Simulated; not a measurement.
Values are calculated unless marked as measured or tabulated.
All-electron atom: the gadolinium ion Gd3+ in [Xe] 4f7 (the NIST ground configuration).

Level of theory: scalar-relativistic Kohn-Sham, LDA (Slater exchange, Perdew-Wang correlation), spin-polarised, spherical densities, point nucleus; open shells are filled with parallel spins first (spin-orbit coupling, left out, can overturn this in heavy ions) (a radial shooting solver on a logarithmic mesh with Libxc functionals).

Energy parts (hartree):
| part | energy |
|---|---|
| total | -11262.4561 |
| kinetic | 12091.7880 |
| electron-nucleus | -27426.1238 |
| Hartree | 4312.5522 |
| exchange-correlation | -240.6725 |

Orbitals (lengths in bohr, moments of r in powers of bohr; <r^-3> diverges for s and p1/2; r(max) is where P^2 peaks; r(90%) holds 90 % of the orbital's charge):
orbital,occ.,eigenvalue (hartree),<r^-3>,r(max),<r^2>,r(90%)
1s up,1,-1840.480,-,0.01393,0.0006556,0.0396
1s down,1,-1840.481,-,0.01393,0.0006556,0.0396
2s up,1,-304.6770,-,0.07906,0.01029,0.144
2s down,1,-304.6731,-,0.07906,0.01029,0.144
2p up,3,-271.3432,11420,0.06396,0.008287,0.134
2p down,3,-271.3405,11420,0.06396,0.008287,0.134
3s up,1,-68.26028,-,0.2245,0.06844,0.359
3s down,1,-68.15984,-,0.2244,0.06833,0.359
3p up,3,-57.93396,2391,0.2203,0.06860,0.364
3p down,3,-57.83434,2397,0.2201,0.06846,0.364
3d up,5,-44.26372,322.7,0.1800,0.05761,0.345
3d down,5,-44.18586,323.6,0.1799,0.05745,0.344
4s up,1,-14.53943,-,0.5158,0.3456,0.795
4s down,1,-14.31735,-,0.5156,0.3457,0.795
4p up,3,-11.13388,536.8,0.5383,0.3902,0.852
4p down,3,-10.91420,535.8,0.5381,0.3907,0.853
4d up,5,-6.42186,60.57,0.5590,0.4696,0.956
4d down,5,-6.20678,60.30,0.5589,0.4721,0.959
4f up,7,-1.31752,8.282,0.5656,0.9042,1.42
4f down,0,-1.12767,7.908,0.5689,1.013,1.52
5s up,1,-2.79640,-,1.188,1.941,1.89
5s down,1,-2.68649,-,1.200,2.002,1.92
5p up,3,-1.94606,78.70,1.339,2.597,2.21
5p down,3,-1.86313,73.79,1.360,2.707,2.26

The highest occupied level is 4f up at -35.852 eV. The density falls to 0.001 e/bohr^3 at r = 3.24 bohr. Summed over all electrons, <r^2> = 35.12 bohr^2, which gives a Langevin (diamagnetic) susceptibility term of -27.8 x 10^-6 cm^3/mol.

Timing: the run behind this took 0.2 s on one thread (processor not recorded).
